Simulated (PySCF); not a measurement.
Values are calculated unless marked as measured or tabulated.
## Si2GeH7O3

The system: Si2GeH7O3, a small molecule (built as: Ge site whose three back bonds go to SiH3, OSiH3, H; end group OO); neutral, doublet. The structure, one conformer, was relaxed in the gas phase by PBE0-D3(BJ)/def2-SVP. No frequency run checks that it is a minimum.

SMILES: [O][O][GeH]([SiH3])[O][SiH3]

Coordinates in Å:
```
Ge1     0.528    0.640    0.703
Si2    -0.603   -0.564    2.420
O3      0.881   -0.396   -0.660
Si4     0.463   -0.534   -2.277
O5     -0.727    1.888    0.040
O6     -0.928    1.751   -1.236
H7      1.765    1.493    1.038
H8     -0.934    0.374    3.532
H9     -1.845   -1.133    1.825
H10     0.292   -1.652    2.912
H11     1.195   -1.749   -2.749
H12    -0.998   -0.772   -2.460
H13     0.921    0.635   -3.081
```

EPR values by unrestricted B3LYP, IGLO-III on O Si, def2-TZVP-core on Ge, pcH-1 on H (-core: s and p functions uncontracted, three tight s functions added).

Question: Predict g and the largest hyperfine couplings. Where does the spin sit?

Answer: g = 2.0021, 2.0076, 2.0383. The spin sits on O6 (68 %, bonded to 1 O), O5 (33 %, bonded to 1 Ge + 1 O) by Mulliken populations.
```
atom  isotope  isotropic (MHz)  dipolar, principal values (MHz)
  O6      17O            -50.9             -221.6, 108.7, 112.9
  O5      17O            -32.3               -122.0, 57.9, 64.2
  H7       1H             15.3                  -2.5, -2.1, 4.6
 Ge1     73Ge              7.3                  -0.6, -0.4, 1.0
 H12       1H              2.4                  -2.9, -2.7, 5.6
 Si2     29Si             -5.1                   -1.4, 0.6, 0.7
```

Question: How do the isotropic couplings move with BHandHLYP?

Answer: O6 -50.9 to -85.0 MHz, O5 -32.3 to -51.6 MHz, H7 15.3 to 9.2 MHz, Ge1 7.3 to 6.2 MHz.

Hyperfine couplings lack scalar relativity, which matters from Cu on.

The 2 runs behind this took 10 min in all, one thread each of Arm Neoverse V1 on a shared host, launched as `OMP_NUM_THREADS=1 python cluster_run.py task.json out`.
